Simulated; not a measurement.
Reaction (formal loss of a carbene): `CN[SiH2]BN` → `NB[SiH2]N` + `[CH2]` (triplet)

Computed with an electronic-structure code on PBE0-D4/def2-TZVP structures; ΔE is electronic, products minus reactants. CCSD(T)/CBS adds triple-zeta CCSD(T) − MP2 to the extrapolated MP2 energy (def2 sets, frozen cores). This one scheme is used for every species. Triplets are unrestricted, without spin–orbit coupling. One conformer a species, not always the lowest.

`CN[SiH2]BN`:

Cartesian coordinates in Å:
```
C 1.791 1.286 0.671
N 0.633 0.418 0.579
Si -0.576 0.618 -0.655
B -1.665 -1.079 -0.699
N -1.103 -2.188 -0.087
H 2.215 1.427 -0.326
H 2.569 0.833 1.293
H 1.571 2.283 1.077
H 0.274 0.173 1.491
H 0.179 0.834 -1.927
H -1.420 1.847 -0.483
H -2.740 -1.200 -1.216
H -1.538 -3.096 -0.057
H -0.189 -2.156 0.339
```

`NB[SiH2]N`:

```xyz
11

N     0.922   -1.926    0.093
B     0.959   -0.550    0.269
Si   -0.416    0.630   -0.628
N    -1.299    1.717    0.400
H     1.585   -2.560    0.511
H     0.233   -2.390   -0.476
H     1.827   -0.113    0.976
H     0.239    1.495   -1.653
H    -1.412   -0.237   -1.337
H    -1.782    1.343    1.201
H    -0.857    2.591    0.644
```

`[CH2]` (triplet):

Z-matrix (Å, degrees):
```
C
H 1 1.079
H 1 1.079 2 134.9
```

| level | ΔE (kJ/mol) |
| --- | --- |
| CCSD/def2-SVP | 392.3 |
| MP2/def2-QZVPP | 410.1 |

Task: What does CCSD(T)/CBS give? (An estimate is asked.)

Result: the program gave: +403.2 kJ/mol. The listed levels differ from it by -10.9, 6.9 kJ/mol.

Largest T1 diagnostic among the species: 0.013.

From BLYP to BHLYP (50 % exact exchange), in def2-TZVPP and without D4, ΔE moves by −5.8 kJ/mol. In def2-TZVPP, CCSD(T) changes the Hartree–Fock value by +136.7 kJ/mol (the triples alone add +11.5 kJ/mol) and MP2 changes it by +147.5 kJ/mol. Leaving LDA and LC-ωPBE aside and taking each functional with its dispersion term where it has one, the values, not all of them listed here, spread over 39.8 kJ/mol, from r2SCAN0-D4 to ωB97X-V. LDA lies +75.9 kJ/mol from PBE without D4.

CCSD(T)/CBS has its own doubt, a few kJ/mol and more with outer-core shells, so smaller differences from it don't rank the levels.

Wall-clock times of runs on species here (3 to 14 atoms): LC-wPBE/def2-TZVPP single point (3 runs), 0.55 to 2.9 s each on 2 to 4 threads; r2SCAN0-D4/def2-TZVPP single point (3 runs), 0.81 to 5.5 s each on 2 to 4 threads; CCSD(T)/def2-QZVPP single point, 5.5 s on 2 threads; wB97X-V/def2-TZVPP single point (3 runs), 0.96 to 9 s each on 2 to 4 threads; PBE0-D4/def2-TZVP relaxation (3 runs), 2.4 to 48 s each on 2 to 4 threads; CCSD(T)/def2-TZVPP single point (3 runs), 1 s to 5.9 min each on 2 to 4 threads. They ran on various AMD EPYC, Arm Neoverse and Intel Xeon processors. The hosts were shared, so the times are rough. The program was a development build.
